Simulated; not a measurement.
Results of a calculation; reference values are marked as such.
Species: Bh3+. Configuration: [Xe] 4f14 5d10 5f14 6s1.5 6p6 6d4 7p0.5 (fractional occupations, a model configuration). Level of theory: Dirac Kohn-Sham, PBE, spin-unpolarised, spherical densities, point nucleus; open shells fill j = l - 1/2 first (a radial shooting solver on a logarithmic mesh with Libxc functionals).

Normalised radial functions P(r) = r R(r) (large component), r in bohr:

```
   r/bohr * 6p3/2, o 6d3/2 (the largest magnitude, 1.01, reaches the edge; | marks zero, & curves that meet)
0.0004679                             &
0.0006393                             &
0.0008733                             &
 0.001193                             &
  0.00163                             &
 0.002227                             &
 0.003042                             &
 0.004189                             o*
 0.005723                             o*
 0.007819                             o *
  0.01068                             o  *
  0.01459                             |o  *
  0.01994                             |o   *
  0.02724                             | o  *
  0.03721                             |  o*
  0.05083                             *    o
  0.06945                        *    |    o
  0.09487                      *      |   o
   0.1296                          * o|
   0.1785                       o     |      *
   0.2439                       o     |         *
   0.3331                           * | o
   0.4551               *             |         o
   0.6218                      *      |       o
   0.8494                        o    |             *
     1.16           o                 |                          *
    1.585      o                      |                      *
    2.166           o                 |          *
    2.959                    o        |  *
    4.042                          o  *
    5.522                            o*
    7.544                             &
```

6p3/2: eigenvalue -68.157 eV, 4 radial nodes at r = 0.0515, 0.143, 0.321, 0.698 bohr, <r> = 1.38 bohr, 90 % of the charge inside 1.97 bohr. 6d3/2: eigenvalue -33.474 eV, 3 radial nodes at r = 0.123, 0.318, 0.764 bohr, <r> = 1.82 bohr, 90 % of the charge inside 2.69 bohr.

Time and hardware: the calculation behind this took 0.25 s on one thread (processor not recorded).
